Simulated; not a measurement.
Species: Bi3+. Configuration: [Hg].

Method: scalar-relativistic Kohn-Sham, PBEsol, spin-unpolarised, spherical densities, point nucleus; computed with a radial shooting solver on a logarithmic mesh with Libxc functionals.

Energy parts (hartree):
part                       energy
total                 -21523.3575
kinetic                24421.8668
electron-nucleus      -53735.0982
Hartree                 8177.9639
exchange-correlation    -388.0899

Orbitals (lengths in bohr, moments of r in powers of bohr):
| orbital | occ. | eigenvalue (hartree) | <r^4> | <r^2> |
|---|---|---|---|---|
| 1s | 2 | -3332.661 | 3.325e-07 | 0.0003460 |
| 2s | 2 | -599.6441 | 0.00004776 | 0.005243 |
| 2p | 6 | -513.0353 | 0.00004000 | 0.004487 |
| 3s | 2 | -145.5258 | 0.001710 | 0.03370 |
| 3p | 6 | -120.7906 | 0.001921 | 0.03503 |
| 3d | 10 | -95.97150 | 0.001474 | 0.02902 |
| 4s | 2 | -34.18587 | 0.03703 | 0.1604 |
| 4p | 6 | -26.08296 | 0.04993 | 0.1842 |
| 4d | 10 | -16.83224 | 0.06656 | 0.2060 |
| 4f | 14 | -6.64367 | 0.1039 | 0.2321 |
| 5s | 2 | -6.83000 | 0.8544 | 0.7722 |
| 5p | 6 | -4.55126 | 1.509 | 1.011 |
| 5d | 10 | -2.01545 | 4.773 | 1.709 |
| 6s | 2 | -1.47316 | 29.30 | 4.501 |
| 6p | 0 | -1.01402 | 67.98 | 6.818 |

The highest occupied level is 6s at -40.087 eV. The density falls to 0.001 e/bohr^3 at r = 3.45 bohr.

Cost: the calculation behind this took 0.16 s of wall time on one thread (processor not recorded).
